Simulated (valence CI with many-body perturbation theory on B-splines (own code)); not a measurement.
E1 transitions of Cn81+

Computed by configuration interaction combined with many-body perturbation theory (CI+MBPT): three valence electrons over a frozen Dirac-Fock core [Ar] 3d10, a basis of 11 s, 11 p, 10 d, 8 f, 5 g, 2 h functions for each j, with the one-electron correlation potential Σ1, the two-electron term Σ2, the three-electron term Σ3, Breit, model QED; selected CI, second order for the rest, scaled by the run's own slope (own B-spline code, finite nucleus).

No measured spectrum was set against this ion. As an estimate, large intervals hold to a few tenths of a per cent, small ones and those within an open d or f shell to about a per cent. The list stops below the first excitations out of the core. The start configuration was taken from a lighter ion of the sequence.

Lines 51 to 100 of 600 in falling wavelength, among levels below 26284 × 10³ cm⁻¹, chosen from the strongest by gf and those to the six lowest levels. Wavelengths and rates use the calculated energies. Electric multipoles are in the length gauge with retardation, E1 and E2 with the static RPA response of the core. Weak lines are less certain than strong ones. Lines between different terms over intervals too small for the method are left out, as are lines whose strength nearly cancels. Where a level lies close to another of its J and parity, the split of strength between their lines is uncertain. The highest levels of a list are the least certain.

Levels are named by their leading jj configuration (3d3/2^4 stands for four electrons in 3d with j = 3/2), which in mixed levels can hold well under half, so a name can repeat and another be missing. Letters in brackets count levels of one name in rising energy.

| λ vac (nm) | Upper | Lower | A (s⁻¹) | S (a.u.) |
| --- | --- | --- | --- | --- |
| 5.905 | (4p1/2^2 4p3/2) J=3/2 | (4s 4p1/2 4p3/2) J=3/2 [b] | 5.64e+10 | 2.29e-02 |
| 5.899 | (4p1/2 4p3/2 4d5/2) J=5/2 [a] | (4s 4p3/2 4d5/2) J=3/2 [a] | 5.20e+10 | 3.16e-02 |
| 5.883 | (4s 4p1/2^2) J=1/2 | (4s^2 4p1/2) J=1/2 | 1.21e+11 | 2.44e-02 |
| 5.859 | (4s 4p1/2 4d5/2) J=3/2 | (4s^2 4d5/2) J=5/2 | 7.61e+10 | 3.02e-02 |
| 5.855 | (4s 4p1/2 5s) J=1/2 [b] | (4s^2 5s) J=1/2 | 7.44e+10 | 1.47e-02 |
| 5.845 | (4p1/2 4p3/2 4f5/2) J=7/2 [b] | (4s 4d3/2 4d5/2) J=7/2 | 1.87e+10 | 1.48e-02 |
| 5.840 | (4p1/2^2 4d5/2) J=5/2 | (4s 4p1/2 4d5/2) J=3/2 | 5.79e+10 | 3.41e-02 |
| 5.835 | (4p1/2 4p3/2 4f5/2) J=5/2 [b] | (4s 4p3/2 4f5/2) J=7/2 [b] | 2.62e+10 | 1.54e-02 |
| 5.832 | (4s 4p1/2 4d3/2) J=3/2 [b] | (4s^2 4d3/2) J=3/2 | 5.26e+10 | 2.06e-02 |
| 5.791 | (4p1/2 4p3/2 4f5/2) J=5/2 [b] | (4s 4d3/2 4d5/2) J=5/2 [b] | 3.33e+10 | 1.92e-02 |
| 5.788 | (4p1/2 4p3/2 4d5/2) J=3/2 [b] | (4s 4p3/2 4d5/2) J=1/2 | 5.52e+10 | 2.11e-02 |
| 5.783 | (4p1/2^2 4f5/2) J=5/2 | (4s 4p1/2 4f5/2) J=3/2 | 7.29e+10 | 4.17e-02 |
| 5.777 | (4p1/2 4d3/2^2) J=3/2 | (4s 4d3/2^2) J=5/2 | 9.59e+10 | 3.65e-02 |
| 5.773 | (4p1/2^2 4d5/2) J=5/2 | (4s 4p1/2 4d5/2) J=5/2 [b] | 7.36e+10 | 4.19e-02 |
| 5.771 | (4p1/2 4p3/2 4d5/2) J=5/2 [b] | (4s 4p3/2 4d5/2) J=7/2 [b] | 4.10e+10 | 2.33e-02 |
| 5.766 | (4p1/2^2 4f5/2) J=5/2 | (4s 4p1/2 4f5/2) J=5/2 [b] | 8.53e+10 | 4.84e-02 |
| 5.759 | (4p1/2 4p3/2 4f7/2) J=7/2 [b] | (4s 4p3/2 4f7/2) J=5/2 [a] | 6.83e+10 | 5.15e-02 |
| 5.759 | (4p1/2 4p3/2 4d3/2) J=7/2 | (4s 4p3/2 4d3/2) J=5/2 [a] | 1.89e+10 | 1.43e-02 |
| 5.749 | (4p1/2 4p3/2^2) J=1/2 | (4s 4p3/2^2) J=1/2 | 1.17e+11 | 2.20e-02 |
| 5.744 | (4p1/2 4p3/2 4d5/2) J=7/2 [b] | (4s 4p3/2 4d5/2) J=7/2 [b] | 1.98e+10 | 1.48e-02 |
| 5.726 | (4p1/2^2 4f7/2) J=7/2 | (4s 4p1/2 4f7/2) J=5/2 | 1.04e+11 | 7.67e-02 |
| 5.716 | (4p1/2 4p3/2 4f5/2) J=3/2 [a] | (4s 4p3/2 4f5/2) J=1/2 | 4.51e+10 | 1.66e-02 |
| 5.675 | (4p1/2 4p3/2 4f7/2) J=5/2 [b] | (4s 4p3/2 4f7/2) J=3/2 | 9.78e+10 | 5.30e-02 |
| 5.654 | (4p1/2 4p3/2 4d5/2) J=3/2 [a] | (4s 4p3/2 4d5/2) J=5/2 [a] | 1.06e+11 | 3.77e-02 |
| 5.651 | (4p1/2^2 4f7/2) J=7/2 | (4s 4p1/2 4f7/2) J=7/2 [b] | 1.00e+11 | 7.15e-02 |
| 5.644 | (4s 4p1/2 4p3/2) J=3/2 [b] | (4s^2 4p3/2) J=3/2 | 7.97e+10 | 2.83e-02 |
| 5.612 | (4p1/2 4p3/2 4f7/2) J=5/2 [a] | (4s 4p3/2 4f7/2) J=7/2 [a] | 8.89e+10 | 4.66e-02 |
| 5.601 | (4p1/2 4p3/2 4f5/2) J=5/2 [a] | (4s 4d3/2 4d5/2) J=3/2 [a] | 3.32e+10 | 1.73e-02 |
| 5.597 | (4p1/2 4p3/2 4d5/2) J=5/2 [a] | (4s 4p3/2 4d5/2) J=5/2 [a] | 6.16e+10 | 3.20e-02 |
| 5.581 | (4p1/2 4p3/2 4f7/2) J=7/2 [a] | (4s 4p3/2 4f7/2) J=7/2 [a] | 2.54e+10 | 1.74e-02 |
| 5.581 | (4p1/2 4p3/2 4f7/2) J=7/2 [a] | (4s 4p3/2 4f7/2) J=9/2 [a] | 9.55e+10 | 6.55e-02 |
| 5.564 | (4s 4p1/2 4p3/2) J=1/2 | (4s^2 4p3/2) J=3/2 | 8.58e+10 | 1.46e-02 |
| 5.561 | (4p1/2 4p3/2 4f7/2) J=11/2 | (4s 4p3/2 4f7/2) J=9/2 [a] | 1.40e+10 | 1.42e-02 |
| 5.557 | (4p1/2 4p3/2 4f7/2) J=7/2 [b] | (4s 4p3/2 4f7/2) J=7/2 [a] | 3.80e+10 | 2.57e-02 |
| 5.550 | (4p1/2^2 4f5/2) J=5/2 | (4s 4p1/2 4f5/2) J=7/2 | 1.55e+11 | 7.85e-02 |
| 5.541 | (4p1/2^2 4f7/2) J=7/2 | (4s 4p1/2 4f7/2) J=9/2 | 1.47e+11 | 9.89e-02 |
| 5.531 | (4p1/2 4p3/2 4f5/2) J=7/2 [a] | (4s 4p3/2 4f5/2) J=9/2 | 4.54e+10 | 3.03e-02 |
| 5.529 | (4p1/2^2 4d3/2) J=3/2 | (4s 4p1/2 4d3/2) J=5/2 | 1.66e+11 | 5.53e-02 |
| 5.516 | (4p1/2 4p3/2 4f7/2) J=9/2 [a] | (4s 4p3/2 4f7/2) J=11/2 | 1.17e+11 | 9.69e-02 |
| 5.513 | (4p1/2^2 4d5/2) J=5/2 | (4s 4p1/2 4d5/2) J=7/2 | 1.50e+11 | 7.45e-02 |
| 5.512 | (4p1/2 4p3/2 4f5/2) J=7/2 [c] | (4s 4d3/2 4d5/2) J=9/2 | 1.15e+11 | 7.59e-02 |
| 5.510 | (4p1/2 4p3/2 4f7/2) J=9/2 [b] | (4s 4p3/2 4f7/2) J=7/2 [a] | 3.17e+10 | 2.62e-02 |
| 5.510 | (4p1/2 4p3/2 4f7/2) J=9/2 [b] | (4s 4p3/2 4f7/2) J=9/2 [a] | 6.28e+10 | 5.18e-02 |
| 5.499 | (4p1/2 4p3/2 4f5/2) J=7/2 [b] | (4s 4p3/2 4f5/2) J=9/2 | 5.63e+10 | 3.70e-02 |
| 5.452 | (4p1/2 4p3/2 4d5/2) J=7/2 [a] | (4s 4p3/2 4d5/2) J=9/2 | 1.20e+11 | 7.65e-02 |
| 5.435 | (4p1/2 4p3/2^2) J=3/2 | (4s 4p3/2^2) J=5/2 | 1.29e+11 | 4.08e-02 |
| 5.428 | (4p1/2 4p3/2 4d5/2) J=5/2 [b] | (4s 4p3/2 4d5/2) J=7/2 [a] | 7.37e+10 | 3.49e-02 |
| 5.417 | (4p1/2 4d3/2 4d5/2) J=5/2 [b] | (4s 4p3/2 4f5/2) J=7/2 [b] | 6.99e+10 | 3.29e-02 |
| 5.408 | (4p1/2 4p3/2 4f7/2) J=11/2 | (4s 4p3/2 4f7/2) J=11/2 | 7.53e+10 | 7.06e-02 |
| 5.404 | (4p1/2^2 4p3/2) J=3/2 | (4s 4p1/2 4p3/2) J=5/2 | 1.73e+11 | 5.38e-02 |

The run behind this took 88 s on one thread of Arm Neoverse V2. The host was shared, so the time is rough.
